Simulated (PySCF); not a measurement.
Values are calculated unless marked as measured or tabulated.
**Si2GeH6Cl**

The system: Si2GeH6Cl, a small molecule (built as: Ge site whose three back bonds go to SiH3, SiH3, Cl); neutral, doublet. The structure, one conformer, was relaxed in the gas phase by PBE0-D3(BJ)/def2-SVP. No frequency run checks that it is a minimum.

SMILES: [SiH3][Ge]([SiH3])[Cl]

Coordinates in Å:
```
Ge1     0.056    0.577   -0.859
Si2    -2.059   -0.202   -0.055
Si3     2.047   -0.352    0.094
Cl4     0.107    2.703   -0.322
H5     -2.159   -1.667   -0.334
H6     -3.145    0.525   -0.774
H7     -2.181    0.040    1.416
H8      2.106   -0.089    1.564
H9      2.038   -1.827   -0.155
H10     3.231    0.264   -0.574
```

EPR values by unrestricted B3LYP, IGLO-III on Cl Si, def2-TZVP-core on Ge, pcH-1 on H (-core: s and p functions uncontracted, three tight s functions added).

Problem. Predict g and the largest hyperfine couplings. Where does the spin sit?

Solution. g = 2.0023, 2.0111, 2.0404. The spin sits on Ge1 (73 %, bonded to 1 Cl + 2 Si) by Mulliken populations.
| atom | isotope | isotropic (MHz) | dipolar, principal values (MHz) |
| --- | --- | --- | --- |
| Ge1 | 73Ge | -167.3 | -60.3, 29.9, 30.4 |
| Si3 | 29Si | -52.5 | -17.1, 7.3, 9.8 |
| Si2 | 29Si | -52.0 | -17.1, 7.3, 9.8 |
| H7 | 1H | 62.5 | -2.6, 0.1, 2.5 |
| H8 | 1H | 61.6 | -2.5, 0.0, 2.5 |
| Cl4 | 35Cl | 10.2 | -20.1, -16.9, 37.0 |

Problem. How do the isotropic couplings move with BHandHLYP?

Solution. Ge1 -167.3 to -186.3 MHz, Si3 -52.5 to -51.5 MHz, Si2 -52.0 to -51.0 MHz, H7 62.5 to 61.1 MHz.

Hyperfine couplings lack scalar relativity, which matters from Cu on.

Of two timed runs behind this (inputs of 10 atoms), the shorter took 2.4 min of wall time and the longer 2.8 min, on one thread of Arm Neoverse V2. The hosts were shared, so the times are rough.
